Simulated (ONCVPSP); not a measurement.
**Pseudopotentials across the periodic table**

Generated with ld1.x 7.5 (TM, RRKJ, ultrasoft, PAW), atompaw 4.2 or ONCVPSP 4.0.1. The cutoff is in Ry: for ld1.x and atompaw files where the sum of valence levels is converged to 10 mRy in a Bessel basis, for ONCV files where the hardest occupied wave has 1 mHa per electron of residual kinetic energy. The error is the largest all-electron minus pseudo excitation energy over each file’s own four to seven test configurations (ionisations up to +4, promotions, holes and added fractions of an electron), all of which were solved. The labels leave out finer settings (local radius, basis sizes, second energies), which also bear on the numbers. Spin-polarised tests are not counted. The rows are a selection from randomly drawn settings: files with unsolved tests, undetermined cutoffs or missed reference levels are left out.

A true bound ghost makes a file unfit for plane-wave use even where its test errors are small: the radial tests pick states by their node count and pass the ghost by.

| element | potential | cutoff (Ry) | largest error (meV) | bound ghosts |
| --- | --- | --- | --- | --- |
| O | ONCV, PBE, scalar-relativistic, rc 0.95/1.15/1.10 (spd), local smoothed, core correction no, reference 2s2 2p4, qcut 6/13.5/9.7, projectors 2/2/2 | 298 | +278 | none |
| Cl | ONCV, PBE, scalar-relativistic, rc 1.30/1.35/1.15 (spd), local smoothed, core correction no, reference 3s2 3p4.5, qcut 4.2/7.1/9.8, projectors 1/2/2 | 110 | +759 | none |
| Sb | ONCV, PBE, non-relativistic, rc 1.40/1.25/1.30 (spd), local smoothed, core correction no, reference 4s2 4p6 4d10 5s2, qcut 9.3/13.9/11.5, projectors 2/3/2 | 108 | +7.4 | none |
| Cs | ONCV, LDA (Perdew-Wang 92), scalar-relativistic, rc 2.50/4.00/3.60 (spd), local smoothed, core correction no, reference 5s2 5p6 6s0.75 6p0.25, qcut 6/3.5/2.5, projectors 2/2/1 | 20 | +22 | none |
| Hg | ONCV, PW91, scalar-relativistic, rc 2.40/2.55/1.75 (spd), local d, core correction yes, reference 5d10 6s2, qcut 2.4/3.9/10.3, projectors 3/2/0 | 43 | -94 | none |
| Cm | ONCV, PBEsol, scalar-relativistic, rc 2.45/2.70/2.55/1.80 (spdf), local smoothed, core correction yes, reference 5f6.5 6s2 6p6 6d1.5 7s2, qcut 6.3/6/4/8.1, projectors 2/2/1/1 | 60 | -18 | s |

Question: Fill in the row for Ga: ONCV, LDA (Perdew-Zunger), scalar-relativistic, rc 1.70/1.95/1.35 (spd), local smoothed, core correction yes, reference 3d10 4s2 4p0.5, qcut 4.5/4.3/11.6, projectors 2/2/2.

Answer: cutoff 118 Ry, largest error +21 meV, bound ghosts: none.

Question: Fill in the row for Cm: ONCV, LDA (Perdew-Wang 92), scalar-relativistic, rc 1.45/2.70/3.05/1.30 (spdf), local smoothed, core correction yes, reference 5f7 6s2 6p6 6d1, qcut 4.4/5.8/5.6/11.8, projectors 2/2/2/2.

Answer: cutoff 151 Ry, largest error +94 meV, bound ghosts: s, p.

Question: Fill in the row for Co: ONCV, PBEsol, scalar-relativistic, rc 1.15/1.30/1.40 (spd), local smoothed, core correction yes, reference 3s2 3p6 3d7 4s1, qcut 11.9/9.2/11.5, projectors 2/2/3.

Answer: cutoff 103 Ry, largest error +19 meV, bound ghosts: none.

Cost: 9 timed runs behind this took 2.3 to 6.8 s of wall time each (median 4.5 s), on one thread (processor not recorded).
